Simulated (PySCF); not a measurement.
AlGeH₅O₂. Atoms are numbered in the order given.

```xyz
9

Al    -0.9747     0.1812     0.4122
Ge     1.2421    -0.2282    -0.5302
H      1.4701    -1.7279    -0.8110
H      1.4563     0.5264    -1.8565
H      2.3588     0.2158     0.4373
O     -1.3770    -0.6077     1.8647
H     -2.1857    -0.5699     2.3760
O     -2.0297     1.2329    -0.4094
H     -2.9205     1.4992    -0.1800
```
Charge 0, spin multiplicity 1.

Coordinates come from a PBE0-D3(BJ)/def2-SVP optimisation. The structure was generated by enumeration; whether it is a known compound was not checked. Other conformers were not sampled.

Computed with PBE/def2-TZVP (PySCF).

ESP charges are fitted to the potential on shells at 1.4 to 2.0 van der Waals radii. Atomic charges (e):

```
atom  meta-Löwdin  Mulliken    IAO  Löwdin     ESP fit
----  -----------  --------  -----  ------  ----------
Al1          0.94      0.51   1.03   -0.23        0.86
Ge2         -0.05     -0.13  -0.02    0.21       -0.02
H3          -0.02      0.00  -0.05   -0.04  (withheld)
H4          -0.02      0.01  -0.05   -0.04  (withheld)
H5          -0.02      0.00  -0.05   -0.04  (withheld)
O6          -0.75     -0.50  -0.80   -0.11  (withheld)
H7           0.34      0.30   0.36    0.17  (withheld)
O8          -0.75     -0.50  -0.80   -0.11  (withheld)
H9           0.34      0.30   0.36    0.17  (withheld)
```

**Question.** Fill in the missing entries. (An estimate is asked for; the answer gives what the named calculation found.)

**Answer.** 
- H3, ESP fit: -0.03
- H4, ESP fit: -0.03
- H5, ESP fit: -0.03
- O6, ESP fit: -0.79
- H7, ESP fit: 0.42
- O8, ESP fit: -0.79
- H9, ESP fit: 0.42
